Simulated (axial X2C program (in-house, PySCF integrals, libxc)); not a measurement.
# Density and ELF of HsH

Computed with an axial X2C code built on PySCF integrals. Two-component (2c) means X2C with spin–orbit coupling and atomic mean-field two-electron Coulomb and Gaunt terms. Basis: Hs dyall-v3z [14s16p12d9f2g], H dyall-v3z [6s2p1d] (cores contracted in-house); Gaussian nuclei, density fitting, unrestricted open shells. Masses: Hs 270 u (mass number), H 1.008 u.

PBE0, 2c, state Ω = 5/2 (⟨Sz⟩ = 1.17, ⟨Lz⟩ = 1.33 at PBE0); Hs at z = 0, H at z = 1.652 Å.

The maps cover the half plane through the axis: z from -2.4 to 3.6 Å along the bond, ρ from 0.15 to 2.25 Å away from it.

log10 of the density in e/bohr³:

```
 ρ\z  -2.4  -1.8  -1.2  -0.6   0.0   0.6   1.2   1.8   2.4   3.0   3.6
0.15  -3.3  -2.5  -1.5   0.1   2.1   0.0  -0.8  -0.8  -1.8  -2.9  -3.8
0.45  -3.3  -2.5  -1.5  -0.3   0.6  -0.3  -1.0  -1.2  -2.0  -3.0  -3.9
0.75  -3.3  -2.5  -1.6  -0.8  -0.3  -0.8  -1.3  -1.6  -2.3  -3.1  -4.0
1.05  -3.4  -2.6  -1.8  -1.2  -1.0  -1.2  -1.7  -2.1  -2.6  -3.4  -4.2
1.35  -3.5  -2.8  -2.1  -1.6  -1.4  -1.7  -2.1  -2.5  -3.0  -3.7  -4.4
1.65  -3.6  -3.0  -2.4  -2.0  -1.9  -2.1  -2.5  -2.9  -3.4  -4.0  -4.7
1.95  -3.8  -3.2  -2.7  -2.4  -2.3  -2.5  -2.8  -3.3  -3.8  -4.3  -5.0
2.25  -4.1  -3.5  -3.0  -2.8  -2.7  -2.9  -3.2  -3.7  -4.2  -4.7  -5.3
```

Electron localisation function (collinear form, no current term, damped to 0 at low density):

```
 ρ\z  -2.4  -1.8  -1.2  -0.6   0.0   0.6   1.2   1.8   2.4   3.0   3.6
0.15  0.01  0.02  0.09  0.52  0.65  0.45  0.86  1.00  0.99  0.78  0.01
0.45  0.01  0.04  0.15  0.51  0.49  0.46  0.72  0.99  0.98  0.67  0.01
0.75  0.02  0.09  0.27  0.46  0.47  0.41  0.50  0.93  0.91  0.41  0.00
1.05  0.03  0.17  0.41  0.49  0.43  0.37  0.32  0.62  0.64  0.13  0.00
1.35  0.03  0.21  0.48  0.55  0.46  0.35  0.20  0.23  0.21  0.02  0.00
1.65  0.02  0.20  0.47  0.54  0.46  0.30  0.12  0.06  0.04  0.00  0.00
1.95  0.01  0.13  0.37  0.46  0.38  0.22  0.06  0.02  0.00  0.00  0.00
2.25  0.00  0.05  0.22  0.31  0.25  0.12  0.03  0.00  0.00  0.00  0.00
```

Axial spin density in 10⁻³ e/bohr³:

```
 ρ\z  -2.4  -1.8  -1.2  -0.6   0.0   0.6   1.2   1.8   2.4   3.0  3.6
0.15   0.0   0.2   3.6  14.8  42.6  18.9  -1.3  -7.1  -0.7  -0.1  0.0
0.45   0.0   0.2   4.0  37.5  -1.9  38.7   2.7  -2.1  -0.4   0.0  0.0
0.75   0.0   0.1   3.4  32.0  73.0  35.2   4.2  -0.3  -0.1   0.0  0.0
1.05   0.0   0.1   2.0  15.6  35.3  18.2   3.2   0.2   0.0   0.0  0.0
1.35   0.0   0.0   1.0   6.0  12.3   7.4   1.8   0.2   0.0   0.0  0.0
1.65   0.0   0.0   0.4   2.0   3.9   2.7   0.8   0.1   0.0   0.0  0.0
1.95   0.0   0.0   0.1   0.7   1.2   0.9   0.3   0.1   0.0   0.0  0.0
2.25   0.0   0.0   0.0   0.2   0.4   0.3   0.1   0.0   0.0   0.0  0.0
```

The state is one determinant whose occupation by symmetry is held fixed; it was picked as the lowest of a PBE0 search that is not exhaustive. Density functionals use the spin component along the axis (collinear). PBE0 can misorder states that lie within some tenths of an eV, so this need not be the ground state of the molecule. The nearest other spin-free determinant of the search, M_S = 3/2, Λ = 2, lies 0.34 eV up at the distance of the search. The functionals have no current-density term, which raises determinants with orbital currents, atoms included. With several unpaired electrons one determinant need not be a pure state. A state of lower Ω lies just above, and one determinant can place such states too high, so the state shown need not be the lowest. The search has Ω = 3/2 only 0.07 eV up.

Time and hardware: the run behind this (2 atoms in its input) needed 25 s on one thread of Arm Neoverse N1. The host was shared with other jobs.
